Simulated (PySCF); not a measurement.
This PySCF input asks for the spin–spin couplings of SMILES Fc1cnc(F)[n-]1, [C3HF2N2]-; the geometry comes from PBE0-D3(BJ)/def2-SVP.

```python
import basis_set_exchange as bse
import numpy as np
from pyscf import gto, dft
from pyscf.data import nist
from pyscf.prop import ssc

atoms = """
F    -0.839009   -0.909562    2.350927
C    -0.341965   -0.412486    1.197309
C    -0.350444    0.902878    0.772990
N     0.267225    0.933470   -0.461428
C     0.571339   -0.333530   -0.638434
F     1.206059   -0.742049   -1.757200
N     0.246537   -1.221846    0.300344
H    -0.748671    1.793183    1.263171
"""
names = dict.fromkeys(["F", "C", "N", "H"], "pcJ-1")
basis = {el: gto.basis.parse(bse.get_basis(n, elements=[el], fmt="nwchem")) for el, n in names.items()}
mol = gto.M(atom=atoms, basis=basis, charge=-1, verbose=0)
mf = dft.RKS(mol, xc="B3LYP")
mf.grids.level = 2
mf.grids.alignment = dft.numint.BLKSIZE   # the property module wants whole blocks of grid points
mf.conv_tol = 1e-9
mf.kernel()

sc = ssc.RKS(mf)
sc.with_fcsd = True   # Fermi contact and spin-dipole together
sc.max_cycle_cphf = 60
g = {"C": 1.4048236, "F": 5.257736, "H": 5.58569468, "N": -0.566378}   # nuclear g factors of 13C, 19F, 1H, 15N
sc.nuc_pair = [(i, j) for i in range(mol.natm) for j in range(i + 1, mol.natm)
               if mol.atom_pure_symbol(i) in g and mol.atom_pure_symbol(j) in g]
K = sc.kernel()
unit = nist.HARTREE2J / nist.PLANCK * (0.5 * nist.E_MASS / nist.PROTON_MASS) ** 2
for (i, j), k in zip(sc.nuc_pair, K):
    a, b = mol.atom_pure_symbol(i), mol.atom_pure_symbol(j)
    J = unit * g[a] * g[b] * np.trace(k) / 3
    if abs(J) >= 1:
        print("%s%d %s%d %8.1f Hz" % (a, i, b, j, J))
```

Question: What are the results?

Answer: 
```
F0 C1   -287.9 Hz
F0 C2     23.2 Hz
F0 N3      9.5 Hz
F0 C4     33.3 Hz
F0 F5    -24.3 Hz
F0 N6    -40.2 Hz
F0 H7    -10.9 Hz
C1 C2     87.5 Hz
C1 C4     27.5 Hz
C1 F5      5.3 Hz
C1 N6     -8.8 Hz
C1 H7      9.1 Hz
C2 C4      6.9 Hz
C2 F5      5.7 Hz
C2 H7    184.8 Hz
N3 C4     -8.3 Hz
N3 F5    -39.9 Hz
N3 N6     -2.4 Hz
N3 H7    -12.0 Hz
C4 F5   -255.3 Hz
C4 N6     -9.7 Hz
C4 H7     17.8 Hz
F5 N6    -37.9 Hz
F5 H7     -1.9 Hz
```

These numbers come from an equivalent density-fitted implementation of the same equations, which agrees with the script to about 0.1 Hz, so last digits may differ.

Size and cost of the density-fitted run: 199 basis functions, 27 s wall time on 1 thread of an Arm Neoverse V2, shared host.
